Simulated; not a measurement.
Born–Oppenheimer molecular dynamics of CH8BNS (12 atoms, charge 0, multiplicity 1). It starts at the highest image of a converged band. Of that band: A structure lower than the first end lies on the path between it and the top, so the climb from that side starts below the end, which may itself be a saddle point or a shallow side well. Neighbouring images differ by up to 1.3 eV, so the band resolves the path poorly. A vibrational analysis at the climbing image gives one clearly imaginary mode, 929i cm⁻¹: a first-order saddle point.

Theory: RKS B3LYP-D4/6-31G*.

```
ensemble                      : NVE (velocity Verlet)
time step                     : 0.5 fs
steps asked                   : 200
starting velocities drawn for : 100 K
seed                          : 10383
```

Frames 2.5 fs apart, positions in Å.

Velocities at 40 fs (Å/ps):

```
B 5.54 11.26 -15.61
H -16.13 -65.72 42.10
N -9.54 3.76 4.10
H -37.11 31.19 -32.87
H 36.39 -2.50 38.86
C 5.71 2.25 4.72
H 16.39 0.03 23.09
H 8.04 -6.19 15.93
H -14.33 -20.08 -1.80
S 0.55 -1.77 -2.52
H 2.13 -2.82 3.90
H -7.73 -77.37 45.16
```

```xyz
12
Properties=species:S:1:pos:R:3 time_fs=40 energy_less_start_eV=-1.413 T=1193
B 0.092 0.749 -0.089
H -0.335 -1.675 1.847
N 1.345 -0.006 -0.255
H 0.985 -0.890 -0.629
H 1.949 0.426 -0.965
C -1.281 0.147 -0.670
H -1.228 -0.958 -0.766
H -2.209 0.433 -0.156
H -1.389 0.549 -1.689
S -0.057 2.205 0.843
H 1.257 2.435 1.177
H -0.348 -1.101 2.308
12
Properties=species:S:1:pos:R:3 time_fs=42.5 energy_less_start_eV=-1.432 T=1208
B 0.105 0.771 -0.129
H -0.376 -1.847 1.947
N 1.318 0.004 -0.247
H 0.920 -0.815 -0.717
H 2.042 0.412 -0.851
C -1.266 0.152 -0.659
H -1.192 -0.947 -0.707
H -2.183 0.415 -0.113
H -1.424 0.496 -1.696
S -0.056 2.202 0.837
H 1.247 2.424 1.183
H -0.367 -1.287 2.427
12
Properties=species:S:1:pos:R:3 time_fs=45 energy_less_start_eV=-1.465 T=1234
B 0.116 0.786 -0.169
H -0.416 -2.025 2.043
N 1.289 0.013 -0.244
H 0.921 -0.755 -0.812
H 2.133 0.384 -0.700
C -1.251 0.157 -0.648
H -1.165 -0.930 -0.645
H -2.144 0.396 -0.066
H -1.457 0.438 -1.700
S -0.053 2.204 0.834
H 1.222 2.408 1.184
H -0.387 -1.468 2.550
12
Properties=species:S:1:pos:R:3 time_fs=47.5 energy_less_start_eV=-1.534 T=1286
B 0.121 0.797 -0.205
H -0.456 -2.191 2.152
N 1.262 0.020 -0.249
H 0.987 -0.718 -0.905
H 2.207 0.347 -0.509
C -1.237 0.162 -0.641
H -1.142 -0.929 -0.586
H -2.102 0.390 -0.015
H -1.492 0.380 -1.692
S -0.051 2.209 0.832
H 1.217 2.396 1.191
H -0.408 -1.660 2.661
12
Properties=species:S:1:pos:R:3 time_fs=50 energy_less_start_eV=-1.623 T=1356
B 0.120 0.809 -0.235
H -0.496 -2.362 2.254
N 1.240 0.022 -0.264
H 1.105 -0.699 -0.983
H 2.238 0.308 -0.278
C -1.225 0.163 -0.638
H -1.117 -0.937 -0.531
H -2.060 0.404 0.032
H -1.530 0.327 -1.676
S -0.051 2.217 0.831
H 1.240 2.391 1.206
H -0.428 -1.846 2.778
12
Properties=species:S:1:pos:R:3 time_fs=52.5 energy_less_start_eV=-1.672 T=1393
B 0.113 0.821 -0.257
H -0.537 -2.538 2.352
N 1.230 0.018 -0.286
H 1.248 -0.686 -1.032
H 2.206 0.270 -0.025
C -1.218 0.159 -0.636
H -1.093 -0.930 -0.485
H -2.017 0.436 0.067
H -1.577 0.285 -1.662
S -0.049 2.229 0.831
H 1.262 2.389 1.219
H -0.447 -2.028 2.899
12
Properties=species:S:1:pos:R:3 time_fs=55 energy_less_start_eV=-1.630 T=1360
B 0.104 0.832 -0.272
H -0.576 -2.703 2.462
N 1.233 0.012 -0.314
H 1.394 -0.671 -1.049
H 2.106 0.231 0.215
C -1.218 0.149 -0.638
H -1.071 -0.913 -0.448
H -1.977 0.477 0.082
H -1.630 0.253 -1.651
S -0.047 2.243 0.832
H 1.255 2.387 1.222
H -0.469 -2.220 3.007
12
Properties=species:S:1:pos:R:3 time_fs=57.5 energy_less_start_eV=-1.457 T=1227
B 0.097 0.837 -0.281
H -0.616 -2.874 2.564
N 1.245 0.008 -0.340
H 1.527 -0.657 -1.048
H 1.952 0.183 0.403
C -1.226 0.138 -0.643
H -1.056 -0.910 -0.418
H -1.952 0.518 0.082
H -1.682 0.229 -1.636
S -0.043 2.258 0.835
H 1.233 2.389 1.216
H -0.488 -2.406 3.122
12
Properties=species:S:1:pos:R:3 time_fs=60 energy_less_start_eV=-1.239 T=1059
B 0.093 0.835 -0.287
H -0.657 -3.048 2.663
N 1.264 0.009 -0.360
H 1.639 -0.647 -1.035
H 1.787 0.120 0.516
C -1.240 0.129 -0.650
H -1.053 -0.924 -0.396
H -1.952 0.548 0.073
H -1.725 0.208 -1.623
S -0.040 2.275 0.837
H 1.232 2.398 1.210
H -0.508 -2.588 3.241
12
Properties=species:S:1:pos:R:3 time_fs=62.5 energy_less_start_eV=-1.098 T=949
B 0.094 0.824 -0.294
H -0.695 -3.212 2.774
N 1.285 0.017 -0.374
H 1.720 -0.638 -1.009
H 1.660 0.041 0.570
C -1.260 0.121 -0.658
H -1.073 -0.933 -0.386
H -1.974 0.556 0.057
H -1.759 0.188 -1.625
S -0.037 2.291 0.840
H 1.261 2.415 1.206
H -0.530 -2.780 3.347
12
Properties=species:S:1:pos:R:3 time_fs=65 energy_less_start_eV=-1.062 T=922
B 0.096 0.804 -0.302
H -0.735 -3.382 2.877
N 1.307 0.032 -0.382
H 1.763 -0.633 -0.981
H 1.599 -0.049 0.591
C -1.284 0.116 -0.665
H -1.116 -0.928 -0.390
H -2.015 0.541 0.036
H -1.776 0.167 -1.645
S -0.034 2.308 0.842
H 1.290 2.437 1.194
H -0.550 -2.966 3.461
12
Properties=species:S:1:pos:R:3 time_fs=67.5 energy_less_start_eV=-1.105 T=955
B 0.098 0.779 -0.310
H -0.775 -3.554 2.977
N 1.329 0.053 -0.382
H 1.763 -0.642 -0.972
H 1.596 -0.136 0.589
C -1.310 0.114 -0.672
H -1.176 -0.931 -0.404
H -2.068 0.514 0.012
H -1.769 0.148 -1.672
S -0.029 2.322 0.843
H 1.290 2.459 1.167
H -0.570 -3.149 3.578
```

Of the whole run (100 fs, mean temperature of the second half 1169 K): The conserved energy stayed within 0.05 meV per atom of its start (net change -0.025 meV per atom), so the integration is sound. The kinetic energy rose, since the run started high on the potential surface and went downhill. It ends in pieces (CH6BNS + H2), so much of that is their flight and rotation, not heat. A run of 0.1 ps of so small a system gives no equilibrium averages. The orbitals stay closed-shell, which can raise the energy where a bond breaks towards radicals; this wasn't checked here.

Time of the run: 6.7 min on 2 threads of Arm Neoverse V1 (shared host), peak memory 0.16 GiB.
